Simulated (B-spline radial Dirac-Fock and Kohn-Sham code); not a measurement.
# Scattering functions of Lr⁷¹⁺

System: lawrencium as Lr⁷¹⁺, 1s2 2s2 2p6 3s2 3p6 3d10 4s2 4p2.

Input of the calculation (task.json; shells as n, l, electrons):

```json
{"items": [{
  "Z": 103,
  "q": 71,
  "cfg": [[1, 0, 2], [2, 0, 2], [2, 1, 6], [3, 0, 2], [3, 1, 6], [3, 2, 10], [4, 0, 2], [4, 1, 2]],
  "A": 266,
  "rrms": 5.9465,
  "do": ["scatter"],
  "s": [0.0, 0.05, 0.06, 0.08, 0.1, 0.12, 0.15, 0.18, 0.22, 0.27, 0.34, 0.42, 0.51, 0.63, 0.77, 0.95, 1.17, 1.44, 1.77, 2.18, 2.68, 3.3, 4.06],
  "pz": [0, 0.1, 0.2, 0.3, 0.4, 0.5, 0.6, 0.8, 1.0, 1.2, 1.4, 1.6, 1.8, 2.0, 2.5, 3.0, 4.0, 5.0, 7.0, 10.0, 15.0, 20.0, 30.0, 40.0, 60.0, 100.0],
  "hv_scatter": [8047.8, 10000, 17479.3, 20000, 50000, 100000, 200000, 1000000]
}]}
```

Run with: `python xray_run.py task.json out`

The computed values come from a radial B-spline solver: relativistic Hartree-Fock (Dirac-Fock) wave functions, averaged over the configuration. f₀ is the Fourier transform of the spherical electron density, S the Waller-Hartree incoherent function, and s = sin θ/λ.

```
s (Å⁻¹)      f₀       S
      0  32.000   0.000
   0.05  31.989   0.012
   0.06  31.984   0.017
   0.08  31.972   0.030
    0.1  31.956   0.048
   0.12  31.936   0.068
   0.15  31.900   0.107
   0.18  31.857   0.153
   0.22  31.786   0.228
   0.27  31.679   0.341
   0.34  31.494   0.535
   0.42  31.234   0.804
   0.51  30.882   1.162
   0.63  30.324   1.716
   0.77  29.557   2.451
   0.95  28.421   3.488
   1.17  26.864   4.819
   1.44  24.815   6.443
   1.77  22.281   8.315
   2.18  19.320  10.425
   2.68  16.182  12.705
    3.3  13.033  15.149
   4.06  10.101  17.672
```

f₀ starts at the number of electrons, 32, and has fallen to half at s ≈ 2.72 Å⁻¹. The sum of ⟨r²⟩ over the electrons is 0.6031 bohr².
